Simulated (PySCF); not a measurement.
PySCF job for Al(Cl)(Me)(NCO) (C₂H₃AlClNO), SMILES [Cl][Al]([N]=C=O)[CH3], PBE/def2-TZVP. Geometry: PBE-D3(BJ)/def2-SVP. The structure was generated by enumeration; whether it is a known compound was not checked. One conformer was computed; it need not be the lowest.

```python
import numpy as np
from pyscf import gto, scf, dft, lo
from pyscf.data import radii
from pyscf.prop.polarizability import rks as pol

mol = gto.M(
    atom='''
    Al   -0.36668965    0.50954910   -0.32249996
    Cl   -2.12814013   -0.65630367   -0.27046333
    C    -0.31073726    2.29054677   -1.09108835
    H     0.46729976    2.34992088   -1.88061855
    H    -0.03941503    3.03732453   -0.31546369
    H    -1.28200844    2.58701862   -1.53314091
    N     1.08666172   -0.24033927    0.39157403
    C     2.04083931   -0.80056301    0.88998476
    O     2.97652840   -1.33734597    1.37315032
    ''',
    basis='def2-TZVP',
    charge=0,
    spin=0,
    max_memory=1600,
    verbose=4,
)
mf = dft.RKS(mol, xc='pbe').density_fit(auxbasis='def2-universal-jkfit')
mf.grids.level = 3
mf.conv_tol = 1e-10
mf.max_cycle = 100
mf.kernel()
mf.analyze()

# [left out here: the lines that compute and print the populations, bond orders, multipoles, ESP charges and polarizability]
```

It prints:

```
PySCF version 2.14.0

[INPUT] verbose = 4
[INPUT] num. atoms = 9
[INPUT] num. electrons = 60
[INPUT] charge = 0
[INPUT] spin (= nelec alpha-beta = 2S) = 0
[INPUT] symmetry False subgroup None
[INPUT] Mole.unit = angstrom
[INPUT] Symbol           X                Y                Z      unit          X                Y                Z       unit  Magmom
[INPUT]  1 Al    -0.366689650000   0.509549100000  -0.322499960000 AA   -0.692943011213   0.962908246019  -0.609436599583 Bohr   0.0
[INPUT]  2 Cl    -2.128140130000  -0.656303670000  -0.270463330000 AA   -4.021602000396  -1.240234190847  -0.511101620438 Bohr   0.0
[INPUT]  3 C     -0.310737260000   2.290546770000  -1.091088350000 AA   -0.587208318098   4.328506070807  -2.061858159204 Bohr   0.0
[INPUT]  4 H      0.467299760000   2.349920880000  -1.880618550000 AA    0.883068564475   4.440706877597  -3.553854004277 Bohr   0.0
[INPUT]  5 H     -0.039415030000   3.037324530000  -0.315463690000 AA   -0.074483611892   5.739711513123  -0.596139976345 Bohr   0.0
[INPUT]  6 H     -1.282008440000   2.587018620000  -1.533140910000 AA   -2.422644840981   4.888756670950  -2.897216430266 Bohr   0.0
[INPUT]  7 N      1.086661720000  -0.240339270000   0.391574030000 AA    2.053493040849  -0.454175397278   0.739967674192 Bohr   0.0
[INPUT]  8 C      2.040839310000  -0.800563010000   0.889984760000 AA    3.856627360146  -1.512844834357   1.681827451437 Bohr   0.0
[INPUT]  9 O      2.976528400000  -1.337345970000   1.373150320000 AA    5.624823477990  -2.527217617091   2.594878032659 Bohr   0.0

nuclear repulsion = 289.997512232794
number of shells = 82
number of NR pGTOs = 334
number of NR cGTOs = 216
basis = def2-TZVP
ecp = {}


******** <class 'pyscf.df.df_jk.DFRKS'> ********
method = DFRKS
initial guess = minao
damping factor = 0
level_shift factor = 0
DIIS = <class 'pyscf.scf.diis.CDIIS'>
diis_start_cycle = 1
diis_space = 8
diis_damp = 0
SCF conv_tol = 1e-10
SCF conv_tol_grad = None
SCF max_cycles = 100
direct_scf = False
[...]
MO #178 energy= 4.10047058279635   occ= 0
MO #179 energy= 4.10272363600125   occ= 0
MO #180 energy= 4.22177640454127   occ= 0
MO #181 energy= 4.25346115619381   occ= 0
MO #182 energy= 4.26643415466652   occ= 0
MO #183 energy= 4.27788807032245   occ= 0
MO #184 energy= 4.47593333169462   occ= 0
MO #185 energy= 4.50017405483184   occ= 0
MO #186 energy= 4.68543164271809   occ= 0
MO #187 energy= 4.92469500805131   occ= 0
MO #188 energy= 4.9841704451834    occ= 0
MO #189 energy= 5.01032797363796   occ= 0
MO #190 energy= 5.01033164337143   occ= 0
MO #191 energy= 5.2618335769483    occ= 0
MO #192 energy= 5.31431601098424   occ= 0
MO #193 energy= 5.40717366807604   occ= 0
MO #194 energy= 5.48132101129179   occ= 0
MO #195 energy= 5.48190209025028   occ= 0
MO #196 energy= 5.74017876362196   occ= 0
MO #197 energy= 6.15338406754082   occ= 0
MO #198 energy= 6.15346723283932   occ= 0
MO #199 energy= 6.42861362651311   occ= 0
MO #200 energy= 6.44679401543646   occ= 0
MO #201 energy= 6.70088194267117   occ= 0
MO #202 energy= 6.70651308016502   occ= 0
MO #203 energy= 6.92989935427678   occ= 0
MO #204 energy= 7.09063996269536   occ= 0
MO #205 energy= 7.9631332050388    occ= 0
MO #206 energy= 9.02516828668264   occ= 0
MO #207 energy= 9.33277678909556   occ= 0
MO #208 energy= 9.54082622800853   occ= 0
MO #209 energy= 10.5362791394705   occ= 0
MO #210 energy= 10.6065458049172   occ= 0
MO #211 energy= 10.8166495530974   occ= 0
MO #212 energy= 21.8433968425694   occ= 0
MO #213 energy= 23.5758298195405   occ= 0
MO #214 energy= 24.6880085341995   occ= 0
MO #215 energy= 32.3287178806332   occ= 0
MO #216 energy= 43.7461885197792   occ= 0
 ** Mulliken pop on meta-lowdin orthogonal AOs  **
 ** Mulliken pop  **
pop of  0 Al 1s           1.99997
pop of  0 Al 2s           1.99937
pop of  0 Al 3s           0.77624
pop of  0 Al 4s           0.00741
pop of  0 Al 5s           0.00033
pop of  0 Al 2px          1.99973
pop of  0 Al 2py          1.99974
pop of  0 Al 2pz          1.99970
pop of  0 Al 3px          0.43277
pop of  0 Al 3py          0.49830
pop of  0 Al 3pz          0.32568
pop of  0 Al 4px          0.00964
pop of  0 Al 4py          0.00856
pop of  0 Al 4pz          0.00312
pop of  0 Al 5px          0.00081
pop of  0 Al 5py          0.00051
pop of  0 Al 5pz          0.00030
pop of  0 Al 6px          0.00046
pop of  0 Al 6py          0.00036
pop of  0 Al 6pz          0.00017
pop of  0 Al 3dxy         0.00649
pop of  0 Al 3dyz         0.00402
pop of  0 Al 3dz^2        0.00427
pop of  0 Al 3dxz         0.00882
pop of  0 Al 3dx2-y2      0.00880
pop of  0 Al 4dxy         0.00235
pop of  0 Al 4dyz         0.00059
pop of  0 Al 4dz^2        0.00053
pop of  0 Al 4dxz         0.00069
pop of  0 Al 4dx2-y2      0.00147
pop of  0 Al 4f-3         0.00087
pop of  0 Al 4f-2         0.00034
pop of  0 Al 4f-1         0.00035
pop of  0 Al 4f+0         0.00065
pop of  0 Al 4f+1         0.00036
pop of  0 Al 4f+2         0.00036
pop of  0 Al 4f+3         0.00084
pop of  1 Cl 1s           1.99999
pop of  1 Cl 2s           1.99963
pop of  1 Cl 3s           1.83599
pop of  1 Cl 4s           0.00090
pop of  1 Cl 5s           0.00021
pop of  1 Cl 2px          1.99988
pop of  1 Cl 2py          1.99989
pop of  1 Cl 2pz          1.99989
pop of  1 Cl 3px          1.73975
pop of  1 Cl 3py          1.83535
pop of  1 Cl 3pz          1.87885
pop of  1 Cl 4px          0.00071
pop of  1 Cl 4py          0.00113
pop of  1 Cl 4pz          0.00052
pop of  1 Cl 5px          0.00044
pop of  1 Cl 5py          0.00025
pop of  1 Cl 5pz          0.00014
pop of  1 Cl 6px          0.00005
pop of  1 Cl 6py          0.00008
pop of  1 Cl 6pz          0.00006
pop of  1 Cl 3dxy         0.00665
pop of  1 Cl 3dyz         0.00107
pop of  1 Cl 3dz^2        0.00225
pop of  1 Cl 3dxz         0.00230
pop of  1 Cl 3dx2-y2      0.00350
pop of  1 Cl 4dxy         0.00058
pop of  1 Cl 4dyz         0.00012
pop of  1 Cl 4dz^2        0.00018
pop of  1 Cl 4dxz         0.00023
pop of  1 Cl 4dx2-y2      0.00033
pop of  1 Cl 4f-3         0.00049
pop of  1 Cl 4f-2         0.00014
pop of  1 Cl 4f-1         0.00008
pop of  1 Cl 4f+0         0.00008
pop of  1 Cl 4f+1         0.00018
pop of  1 Cl 4f+2         0.00003
pop of  1 Cl 4f+3         0.00022
pop of  2 C 1s            1.99985
pop of  2 C 2s            1.09594
pop of  2 C 3s            0.00136
pop of  2 C 4s            0.00301
pop of  2 C 5s            0.00029
pop of  2 C 2px           1.13411
pop of  2 C 2py           1.25641
pop of  2 C 2pz           1.15090
pop of  2 C 3px           0.00120
pop of  2 C 3py           0.00195
pop of  2 C 3pz           0.00099
pop of  2 C 4px           0.00019
pop of  2 C 4py           0.00040
pop of  2 C 4pz           0.00015
pop of  2 C 3dxy          0.00024
pop of  2 C 3dyz          0.00050
pop of  2 C 3dz^2         0.00037
pop of  2 C 3dxz          0.00082
pop of  2 C 3dx2-y2       0.00087
pop of  2 C 4dxy          0.00030
pop of  2 C 4dyz          0.00034
pop of  2 C 4dz^2         0.00011
pop of  2 C 4dxz          0.00025
pop of  2 C 4dx2-y2       0.00023
pop of  2 C 4f-3          0.00020
pop of  2 C 4f-2          0.00014
pop of  2 C 4f-1          0.00012
pop of  2 C 4f+0          0.00002
pop of  2 C 4f+1          0.00023
pop of  2 C 4f+2          0.00114
pop of  2 C 4f+3          0.00004
pop of  3 H 1s            0.84948
pop of  3 H 2s            0.00334
pop of  3 H 3s            0.00220
pop of  3 H 2px           0.00026
pop of  3 H 2py           0.00021
pop of  3 H 2pz           0.00028
pop of  4 H 1s            0.84927
pop of  4 H 2s            0.00333
pop of  4 H 3s            0.00220
pop of  4 H 2px           0.00007
pop of  4 H 2py           0.00039
pop of  4 H 2pz           0.00029
pop of  5 H 1s            0.85032
pop of  5 H 2s            0.00360
pop of  5 H 3s            0.00228
pop of  5 H 2px           0.00041
pop of  5 H 2py           0.00018
pop of  5 H 2pz           0.00012
pop of  6 N 1s            1.99989
pop of  6 N 2s            1.31173
pop of  6 N 3s            0.00491
pop of  6 N 4s            0.00157
pop of  6 N 5s            0.00022
pop of  6 N 2px           1.33950
pop of  6 N 2py           1.40025
pop of  6 N 2pz           1.39859
pop of  6 N 3px           0.00370
pop of  6 N 3py           0.00480
pop of  6 N 3pz           0.00488
pop of  6 N 4px           0.00119
pop of  6 N 4py           0.00049
pop of  6 N 4pz           0.00033
pop of  6 N 3dxy          0.00219
pop of  6 N 3dyz          0.00064
pop of  6 N 3dz^2         0.00042
pop of  6 N 3dxz          0.00172
pop of  6 N 3dx2-y2       0.00104
pop of  6 N 4dxy          0.00031
pop of  6 N 4dyz          0.00011
pop of  6 N 4dz^2         0.00015
pop of  6 N 4dxz          0.00028
pop of  6 N 4dx2-y2       0.00025
pop of  6 N 4f-3          0.00069
pop of  6 N 4f-2          0.00064
pop of  6 N 4f-1          0.00013
pop of  6 N 4f+0          0.00031
pop of  6 N 4f+1          0.00042
pop of  6 N 4f+2          0.00039
pop of  6 N 4f+3          0.00046
pop of  7 C 1s            1.99985
pop of  7 C 2s            0.81384
pop of  7 C 3s            0.01293
pop of  7 C 4s            0.00146
pop of  7 C 5s            0.00035
pop of  7 C 2px           0.90262
pop of  7 C 2py           0.88898
pop of  7 C 2pz           0.87908
pop of  7 C 3px           0.01382
pop of  7 C 3py           0.00749
pop of  7 C 3pz           0.00665
pop of  7 C 4px           0.00090
pop of  7 C 4py           0.00041
pop of  7 C 4pz           0.00029
pop of  7 C 3dxy          0.00262
pop of  7 C 3dyz          0.00162
pop of  7 C 3dz^2         0.00251
pop of  7 C 3dxz          0.00276
pop of  7 C 3dx2-y2       0.00428
pop of  7 C 4dxy          0.00016
pop of  7 C 4dyz          0.00009
pop of  7 C 4dz^2         0.00012
pop of  7 C 4dxz          0.00016
pop of  7 C 4dx2-y2       0.00019
pop of  7 C 4f-3          0.00191
pop of  7 C 4f-2          0.00185
pop of  7 C 4f-1          0.00026
pop of  7 C 4f+0          0.00096
pop of  7 C 4f+1          0.00079
pop of  7 C 4f+2          0.00092
pop of  7 C 4f+3          0.00089
pop of  8 O 1s            1.99993
pop of  8 O 2s            1.67095
pop of  8 O 3s            0.01027
pop of  8 O 4s            0.00056
pop of  8 O 5s            0.00007
pop of  8 O 2px           1.51111
pop of  8 O 2py           1.55736
pop of  8 O 2pz           1.54884
pop of  8 O 3px           0.00305
pop of  8 O 3py           0.00345
pop of  8 O 3pz           0.00340
pop of  8 O 4px           0.00034
pop of  8 O 4py           0.00021
pop of  8 O 4pz           0.00019
pop of  8 O 3dxy          0.00499
pop of  8 O 3dyz          0.00185
pop of  8 O 3dz^2         0.00205
pop of  8 O 3dxz          0.00443
pop of  8 O 3dx2-y2       0.00358
pop of  8 O 4dxy          0.00034
pop of  8 O 4dyz          0.00011
pop of  8 O 4dz^2         0.00010
pop of  8 O 4dxz          0.00029
pop of  8 O 4dx2-y2       0.00019
pop of  8 O 4f-3          0.00035
pop of  8 O 4f-2          0.00033
pop of  8 O 4f-1          0.00004
pop of  8 O 4f+0          0.00017
pop of  8 O 4f+1          0.00013
pop of  8 O 4f+2          0.00016
pop of  8 O 4f+3          0.00015
 [note: PySCF takes these on meta-Lowdin orbitals]
 ** Mulliken atomic charges  **
charge of    0Al =      0.89504
charge of    1Cl =     -0.31216
charge of    2C =     -0.65270
charge of    3H =      0.14422
charge of    4H =      0.14445
charge of    5H =      0.14310
charge of    6N =     -0.48218
charge of    7C =      0.44924
charge of    8O =     -0.32902
Dipole moment(X, Y, Z, Debye): -0.62061,  2.29375, -1.17527
Mulliken charges [ 0.4758 -0.2268 -0.5482  0.1494  0.1488  0.1554 -0.2008  0.2376 -0.1913] spin [0. 0. 0. 0. 0. 0. 0. 0. 0.]
lowdin charges [-0.1982  0.3014 -0.4809  0.1511  0.1515  0.1481  0.0818 -0.3443  0.1894] spin [0. 0. 0. 0. 0. 0. 0. 0. 0.]
meta_lowdin charges [ 0.895  -0.3122 -0.6527  0.1442  0.1444  0.1431 -0.4822  0.4492 -0.329 ] spin [0. 0. 0. 0. 0. 0. 0. 0. 0.]
IAO charges [ 1.0665 -0.3384 -0.8156  0.172   0.1722  0.1711 -0.5752  0.4872 -0.3397] spin [0. 0. 0. 0. 0. 0. 0. 0. 0.]
bond order Al1-Cl2: Mayer 1.229, Wiberg (Lowdin) 1.989
bond order Al1-C3: Mayer 1.033, Wiberg (Lowdin) 1.213
bond order Al1-H4: Mayer 0.028, Wiberg (Lowdin) 0.119
bond order C3-H4: Mayer 0.934, Wiberg (Lowdin) 0.877
bond order Al1-H5: Mayer 0.029, Wiberg (Lowdin) 0.120
bond order C3-H5: Mayer 0.933, Wiberg (Lowdin) 0.877
bond order Al1-H6: Mayer 0.017, Wiberg (Lowdin) 0.113
bond order C3-H6: Mayer 0.939, Wiberg (Lowdin) 0.884
bond order Al1-N7: Mayer 1.118, Wiberg (Lowdin) 1.256
bond order Al1-C8: Mayer 0.042, Wiberg (Lowdin) 0.309
bond order N7-C8: Mayer 1.899, Wiberg (Lowdin) 2.465
bond order N7-O9: Mayer 0.220, Wiberg (Lowdin) 0.305
bond order C8-O9: Mayer 2.116, Wiberg (Lowdin) 2.820
dipole / D [-0.6206  2.2937 -1.1753] traceless quadrupole (Buckingham) / D A [[-9.7405  2.1879 -5.7928]
 [ 2.1879  3.8477  2.6848]
 [-5.7928  2.6848  5.8928]]
ESP charges [ 0.8939 -0.2965 -0.7194  0.1796  0.1794  0.148  -0.6017  0.5507 -0.334 ]
Isotropic polarizability 70.7865998523
Polarizability anisotropy 24.0999115522
 [note: both in bohr^3. This anisotropy is taken from the diagonal elements alone, so it depends on the orientation of the axes; the off-diagonal elements are large here (xy -7.10, xz 12.64, yz -11.38), and the true, rotation-invariant anisotropy is considerably larger]
```

The run converged.
